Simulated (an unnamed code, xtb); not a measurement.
## Two structures of C2HAlSi

Structure X is a singlet given by its coordinates and structure Y is a singlet given by its coordinates. Both are isolated molecules in the gas phase, relaxed with B3LYP/6-31G*.

X (Å):

```yaml
atoms:
  - { symbol: C, position_ang: [0.9227, 1.5710, 1.0448] }
  - { symbol: C, position_ang: [0.9682, 0.3369, 0.8999] }
  - { symbol: Al, position_ang: [0.8355, 3.5513, 1.1482] }
  - { symbol: Si, position_ang: [1.0692, -1.4933, 0.9406] }
  - { symbol: H, position_ang: [0.8868, -1.6519, -0.5694] }
```

Close contacts (Å): C1–C2 1.24, C1–Al3 1.98, C2–Si4 1.83, Si4–H5 1.53.

Y (Å):

```xyz
5

C     1.5505    0.4077   -1.6505
C     1.4994   -0.9162   -1.5088
Al    1.9754    2.2452   -2.1977
Si    2.7750   -0.6201   -2.7944
H     0.9245   -1.6039   -0.8928
```

Close contacts (Å): C1–C2 1.33, C1–Al3 1.96, C1–Si4 1.97, C2–Si4 1.84, C2–H5 1.09.

Q: Estimate which is lower in electronic energy at CCSD(T)/def2-TZVPP, and by roughly how much.

A: The CCSD(T)/def2-TZVPP calculation puts structure Y lower, by 69.2 kJ/mol.

Level by level:

| level | geometry | E(Y) − E(X) (kJ/mol) | departure from the last row (kJ/mol) | job, with rough time for the two |
| --- | --- | --- | --- | --- |
| B3LYP/6-31G* | B3LYP/6-31G* | −66.7 | +2.5 | optimisation, 94 s |
| HF/def2-TZVPP | B3LYP/6-31G* | −37.0 | +32.2 | part of the CCSD(T) run |
| MP2/def2-TZVPP | B3LYP/6-31G* | −83.4 | −14.2 | part of the CCSD(T) run |
| CCSD(T)/def2-TZVPP | B3LYP/6-31G* | −69.2 |  | single point, 1.9 min |

None of the levels shown reverses the order. The largest departure from CCSD(T)/def2-TZVPP is that of HF/def2-TZVPP, 32.2 kJ/mol. Levels run at GFN2-xTB geometries aren't shown.

With harmonic frequencies from B3LYP/6-31G* (ideal gas, rigid rotor, one conformer each, 298.15 K, 1 atm): on the last row, ΔE + ΔZPE = −57.0, ΔH = −60.0, ΔG = −54.4 kJ/mol.

The correlated steps freeze 12 core orbitals. Codes used: unnamed code; the last row on 1 thread of Intel(R) Xeon(R) Processor @ 2.50GHz (Skylake/Cascade Lake) on a shared host.
